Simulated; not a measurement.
Reactions of `[AlH2][SiH2][SiH2]Cl`.

Program: an electronic-structure code. Geometries: PBE0-D4/def2-TZVP. ΔE: electronic, gas phase. CBS: MP2 limit from def2 TZ/QZ plus the TZ coupled-cluster correction, frozen cores. This one scheme is used for every species. Double bonds are as drawn, so ΔE can hold a change between cis and trans. Functionals use def2-TZVPP. B3LYP here is the variant with VWN-RPA as its local correlation; programs differ in this. Elements past krypton have def2 core potentials. For As, Ga, Sn outer-core shells are correlated without core-valence functions, which leaves a few kJ/mol of doubt a bond. Scalar relativity is left out up to krypton. Each species was taken in one conformer, which may not be the lowest. Close contacts that the SMILES don't draw, and that count in the energies: Cl···Al 2.53 Å in `[AlH2][SiH2][SiH2]Cl`; Al···Cl 2.52 Å in `C[SiH](Cl)[SiH2][AlH2]`.

| reaction | ωB97X-V (kJ/mol) | B3LYP-D4 (kJ/mol) |
| --- | --- | --- |
| `[AlH2][SiH2][SiH2]Cl` + `N/C(O)=C\O` → `O/C=C(\O)[SiH2]Cl` + `N[SiH2][AlH2]` | -58 | -64 |
| `[AlH2][SiH2][SiH2]Cl` + `C[AsH]N[SiH3]` → `[SiH3]N[SiH2][SiH2]Cl` + `C[AsH][AlH2]` | -79 | -85 |
| `[AlH2][SiH2][SiH2]Cl` + `[OH][SnH3]` → `Cl[SiH2][O][SnH3]` + `[AlH2][SiH3]` | -99 | -101 |
| `[AlH2][SiH2][SiH2]Cl` + `N/C(F)=C/[SiH3]` → `F/[C]([AlH2])=C\[SiH3]` + `N[SiH2][SiH2]Cl` | -25 | -32 |
| `[AlH2][SiH2][SiH2]Cl` + `CC[Si]Cl` → `C[SiH](Cl)[SiH2][AlH2]` + `C[Si]Cl` | -61 | -62 |
| `[AlH2][SiH2][SiH2]Cl` + `BN[SiH3]` → `BN([SiH3])[SiH2]Cl` + `[AlH2][SiH3]` | -19 | -21 |
| `[AlH2][SiH2][SiH2]Cl` + `OP[SiH3]` → `O[P]([AlH2])[SiH3]` + `[SiH3][SiH2]Cl` | -7 | -12 |
| `[AlH2][SiH2][SiH2]Cl` + `O[SiH2]S[SiH2]F` → `O[SiH2][SiH2][SiH2]Cl` + `F[SiH2][S][AlH2]` | -16 | -19 |
| `[AlH2][SiH2][SiH2]Cl` + `CO[SiH](O)[GaH2]` → `[AlH2][SiH2][SiH2][GaH2]` + `CO[SiH](O)Cl` | -26 | -30 |
| `[AlH2][SiH2][SiH2]Cl` + `O/C=C/[SiH3]` → `O/C=[C](\[AlH2])[SiH3]` + `[SiH3][SiH2]Cl` | 6 | 2 |

Question: Give the CCSD(T)/CBS values in the same order. (An estimate is asked.)

Answer: Computed: -65, -84, -100, -36, -62, -22, -8, -16, -31, 7 kJ/mol.

Largest T1 diagnostic: 0.014, for `O[P]([AlH2])[SiH3]`.

Wall-clock times of runs on species here (6 to 13 atoms): PBE0-D4/def2-TZVPP single point (29 runs), 0.8 to 10 s each on 2 to 4 threads, plus one NVIDIA H100 GPU for one of the runs; CCSD(T)/def2-TZVPP single point (29 runs), 3.9 s to 10 min each on 2 to 4 threads, plus one NVIDIA H100 GPU for 2 of the runs. They ran on various AMD EPYC, Arm Neoverse and Intel Xeon processors (where recorded). Some hosts and some GPUs were shared with other jobs. The program was a development build.
